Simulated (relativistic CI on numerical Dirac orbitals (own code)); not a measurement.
Ra XLIV: sensitivity of the levels to the model

Base calculation: Dirac-Coulomb-Breit CI, KLI orbitals optimised for each configuration, model QED (radiative potential, 1s self-energy scaled to tabulated hydrogen-like ionisation energies), unscaled Slater integrals.

Configuration list (outside the closed core [Ar] 3d10): 4s2 4p6 4d9, 4s2 4p6 4d8 4f, 4s2 4p5 4d10, 4s 4p6 4d10, 4s2 4p5 4d9 4f, 4s 4p6 4d9 4f, 4s2 4p6 4d8 5s, 4s2 4p6 4d7 4f 5s, 4s2 4p6 4d8 5p, 4s2 4p6 4d8 5d, 4s2 4p5 4d9 5s. Double excitations out of closed p, d and f shells are left out; levels of such configurations are missing from the list, as are those of other unlisted configurations, and high levels can miss mixing partners.

Variants: (1) valence Slater integrals scaled by 0.9; (2) Breit term removed; (3) only the first 3 configurations. Shifts of the energy above 4s2 4p6 4d9 2D_5/2, in cm⁻¹, for the lowest level and the first level of each name with at least 55 % of one term (blank where a level changes its place among those of its configuration and J or its character, or is not in the variant):

```
                  Level     Base   Δ(1)    Δ(2)    Δ(3)
     4s2 4p6 4d9 2D_5/2        0      0       0       0
     4s2 4p6 4d9 2D_3/2   348957   -371   +6091   -1628
4s2 4p6 4d8 4f 4I°_15/2  2209323  +5236  +11896  -15083
4s2 4p6 4d8 4f 4H°_13/2  2231549  +3386  +11080  -14536
 4s2 4p6 4d8 4f 4F°_3/2  2419157  +9715  +10534  -14887
4s2 4p6 4d8 4f 4I°_11/2  2471773  +3999  +13436  -15020
4s2 4p6 4d8 4f 2K°_13/2  2495820  +1624  +14946  -15078
4s2 4p6 4d8 4f 2K°_15/2  2587707  +1642  +19049  -15083
```

At this charge energies of transitions that change n are usually good to better than 1 %, and those within a shell (Δn = 0) to a few per cent.

Ionisation energy from the two ground configurations alone: base 2270.82 eV; Breit term removed 2272.17 eV. The NIST ASD value (theoretical) is 2271 eV.

LS names give the leading component of a level, which can be under half, so a name can repeat, a term be missing and a line seem to break the LS rules.

Timing: 4 timed runs behind this took 0.19 to 0.56 s of wall time each, on one thread of Intel Xeon 6975P-C (Granite Rapids) or Intel Xeon Platinum 8488C (Sapphire Rapids). The hosts were shared, so the times are rough.
